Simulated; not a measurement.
Coulomb parameter of the 5f shell of the nobelium ion No2+ in the model configuration [Rn] 5f13 7p1, as a second difference U = [E(n + 1) + E(n - 1) - 2 E(n)] / (1)^2 with all orbitals relaxed. "Bare": the charge of the atom changes with n. "Screened": the 7p shell takes up the change at fixed total charge, which measures U(5f,5f) + U(7p,7p) - 2 U(5f,7p). All-electron calculation, Dirac Kohn-Sham, PBE, spin-unpolarised, spherical densities, point nucleus; open shells are shared between the two j in proportion to 2j + 1. Program: a radial shooting solver on a logarithmic mesh with Libxc functionals.

case	configuration	E - E(n) (eV)
start	[Rn] 5f13 7p1	0.000
bare +1	[Rn] 5f14 7p1	-21.428
bare -1	[Rn] 5f12 7p1	36.786
screened +1	[Rn] 5f14	-13.065
screened -1	[Rn] 5f12 7p2	19.466

U(bare) = 15.359 eV, U(screened by 7p) = 6.401 eV.

Cost: 5 timed runs behind this needed 0.18 to 0.19 s of wall time each (median 0.18 s), on one thread (processor not recorded).
